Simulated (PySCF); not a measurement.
**Finite-field polarisability of In⁺ (indium, charge +1)**

[Kr] 4d10 5s2, closed-shell 1S. Computed with PySCF 2.14 in aug-cc-pVQZ-PP with one added diffuse shell each of s, p, d, f, g type with ECP28MDF (8s8p6d4f3g, 117 functions), with scalar relativity through the core potential. Frozen: 4s2 4p6 4d10. Energy changes in a uniform field (μhartree):

| axis | F (au) | HF | MP2 | CCSD | CCSD(T) |
| --- | --- | --- | --- | --- | --- |
| x | 0.0026 | -99.589 | -96.598 | -94.240 | -94.240 |
| x | 0.0052 | -398.445 | -386.484 | -377.057 | -377.057 |

Question: Derive α along x at CCSD(T) from the two fields.

Answer: With ΔE = −αF²/2 − γF⁴/24, α = −(16 ΔE(F) − ΔE(2F))/(6F²) = 27.88 bohr³.

Question: And the mean polarisability at each level?

Answer: HF 29.46, MP2 28.58, CCSD 27.88, CCSD(T) 27.88 bohr³.

The same two fields give the second hyperpolarisability, to two digits from the fit; its basis error is larger: HF 3900, MP2 3900, CCSD 4200, CCSD(T) 4200 au.
